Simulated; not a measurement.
Consider the ligand exchange at the Sn–O bond: `[F][Sn-]1[O]C=CC=[O+]1` + `CNC` → `C[N](C)[Sn][F]` + `O=C/C=C\O`.

Isolated molecules relaxed with PBE0-D4/def2-TZVP; ΔE leaves out vibrations. CCSD(T)/CBS is the MP2 limit (def2-TZVPP, def2-QZVPP) plus CCSD(T) − MP2 in def2-TZVPP, frozen cores. DFT in def2-TZVPP. def2 core potentials past Kr. For Sn outer-core shells are correlated without core-valence functions, which leaves a few kJ/mol of doubt a bond. One conformer a species, not always the lowest.

| species | PBE-D4 energy (Eh) |
| --- | --- |
| `[F][Sn-]1[O]C=CC=[O+]1` | -580.57868 |
| `CNC` | -135.03362 |
| `C[N](C)[Sn][F]` | -448.60900 |
| `O=C/C=C\O` | -266.97088 |

**Question.** Work out ΔE.

**Answer.** ΔE = (-448.60900) + (-266.97088) − (-580.57868) − (-135.03362) = 0.03242 Eh = +85.1 kJ/mol. CCSD(T)/CBS gives +99.0 kJ/mol.

Largest T1 diagnostic among the species: 0.019.

In def2-TZVPP, CCSD(T) changes the Hartree–Fock value by −42.6 kJ/mol (the triples alone add −6.4 kJ/mol) and MP2 changes it by −47.2 kJ/mol. From r2SCAN to r2SCAN0 (25 % exact exchange), in def2-TZVPP and without D4, ΔE moves by +6.7 kJ/mol.

Wall-clock times of runs on species here (9 to 11 atoms): PBE-D4/def2-TZVPP single point (4 runs), 1.8 to 3.2 s each; PBE0-D4/def2-TZVP vibrational analysis (4 runs), 67 s to 3.6 min each. They ran on 2 to 4 threads of Arm Neoverse V1 or Arm Neoverse V2 (where recorded). Some hosts were shared, and the program was a development build.
